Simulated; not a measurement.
The numbers below are computed, except where a source is named.
Exchange energies: the exact (Fock) value of the Kohn-Sham orbitals and density-functional approximations, as 100 (|E| - |E exact|)/|E exact|, negative where the magnitude is too small. Species: As [Ar] 3d10 4s2 4p3; Ir24+ [Kr] 4d10 4f7; Cn [Rn] 5f14 6d10 7s2. Level of theory: non-relativistic Kohn-Sham, PBE, spin-polarised, spherical densities, point nucleus (a radial shooting solver on a logarithmic mesh with Libxc functionals). Every spin shell is full or empty, so the densities are truly spherical. Functionals are evaluated on that one density, not self-consistently.

functional	As	Ir24+	Cn
exact (hartree)	-81.3857	-298.322	-595.266
LDA	-5.61	-4.30	-3.28
PBEsol	-2.48	-2.07	-1.59
PW86	+0.22	-0.47	-0.52
WC	-0.89	-0.84	-0.56
SOGGA	-2.50	-2.08	-1.60
B86b	+0.20	-0.13	-0.06
TPSS	+0.05	-0.50	-0.52
Tao-Mo	-0.52	-0.94	-0.84

Timing: 3 timed runs behind this took 0.29 to 0.54 s of wall time each, on one thread (processor not recorded).
